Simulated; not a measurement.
A nudged elastic band was laid between two geometries of C2H6Zn + H2 (11 atoms, charge 0, multiplicity 1).

The calculation used an electronic-structure code, RKS CAM-B3LYP-D4/def2-mTZVP.

```json
{"movable images": "5", "climbing image": "yes", "spring": "5.0 eV/Å²", "optimiser": "quadratic models (default)", "start path": "through a guess of the saddle point", "force threshold": "0.05 eV/Å", "iteration limit": "60", "end points": "relaxed"}
```

Image 0:

```xyz
11
Properties=species:S:1:pos:R:3
Zn 0.231 -0.211 0.157
C 0.296 -0.270 2.098
H -0.660 -0.588 2.520
H 1.057 -0.965 2.457
H 0.527 0.711 2.519
C 0.157 -0.143 -1.782
H 0.436 -1.097 -2.231
H -0.849 0.100 -2.130
H 0.832 0.616 -2.182
H -2.427 2.173 0.839
H -1.993 1.780 1.298
```

Image 6:

```xyz
11
Properties=species:S:1:pos:R:3
Zn -1.248 1.089 -0.720
C 0.015 -0.051 2.280
H 0.193 -0.522 3.245
H 0.202 -0.773 1.487
H 0.687 0.799 2.164
C 0.066 -0.004 -1.640
H -0.115 -1.067 -1.471
H 0.050 0.162 -2.719
H 1.077 0.213 -1.290
H -2.305 1.965 -0.007
H -1.017 0.294 2.235
```

(1) What changes between the two ends?

(2) What energy profile does the band end with?

(3) What is the geometry of the highest image?

Answers

(1) Bonds broken: Zn1–C2, H10–H11. Bonds formed: Zn1–H10, C2–H11. C2H6Zn + H2 becomes CH4 + CH4Zn.

(2) The run converged. The highest image is number 2 of 0 to 6, 45.1 kcal/mol above the first end and 57.3 kcal/mol above the last; the last end lies 12.3 kcal/mol below the first. Neighbouring images differ by up to 1.9 eV, so the band resolves the path poorly. A vibrational analysis at the climbing image gives 2 clearly imaginary modes (1664i, 95i cm⁻¹): a point of higher order. A lower path may pass nearby, or the ends, which weren't checked, may share the extra mode. The orbitals stay closed-shell, which can raise the energy where a bond breaks towards radicals; this wasn't checked here.

```json
{"image": "0", "path coordinate (Å)": "0.00", "energy (kcal/mol)": "0.0", "Zn1–C2 (Å)": "1.94", "H10–H11 (Å)": "0.74", "Zn1–H10 (Å)": "3.63"}
{"image": "1", "path coordinate (Å)": "1.49", "energy (kcal/mol)": "1.5", "Zn1–C2 (Å)": "1.95", "H10–H11 (Å)": "0.75", "Zn1–H10 (Å)": "2.97"}
{"image": "2", "path coordinate (Å)": "2.98", "energy (kcal/mol)": "45.1", "Zn1–C2 (Å)": "2.19", "H10–H11 (Å)": "1.09", "Zn1–H10 (Å)": "1.79"}
{"image": "3", "path coordinate (Å)": "3.79", "energy (kcal/mol)": "0.3", "Zn1–C2 (Å)": "2.72", "H10–H11 (Å)": "1.77", "Zn1–H10 (Å)": "1.57"}
{"image": "4", "path coordinate (Å)": "4.59", "energy (kcal/mol)": "-10.9", "Zn1–C2 (Å)": "3.30", "H10–H11 (Å)": "2.28", "Zn1–H10 (Å)": "1.55"}
{"image": "5", "path coordinate (Å)": "5.40", "energy (kcal/mol)": "-12.1", "Zn1–C2 (Å)": "3.54", "H10–H11 (Å)": "2.83", "Zn1–H10 (Å)": "1.55"}
{"image": "6", "path coordinate (Å)": "6.20", "energy (kcal/mol)": "-12.3", "Zn1–C2 (Å)": "3.45", "H10–H11 (Å)": "3.08", "Zn1–H10 (Å)": "1.55"}
```

(3) 
```xyz
11
Properties=species:S:1:pos:R:3
Zn -0.588 0.384 0.012
C 0.020 0.113 2.102
H -0.604 -0.319 2.885
H 0.779 -0.636 1.865
H 0.533 0.983 2.514
C 0.066 -0.011 -1.765
H -0.096 -1.064 -1.996
H -0.434 0.583 -2.527
H 1.138 0.180 -1.828
H -1.991 1.148 0.821
H -1.219 0.744 1.480
```

Run time: 2.6 min on 4 threads of Arm Neoverse V1, with other jobs on the host, peak memory 0.24 GiB.
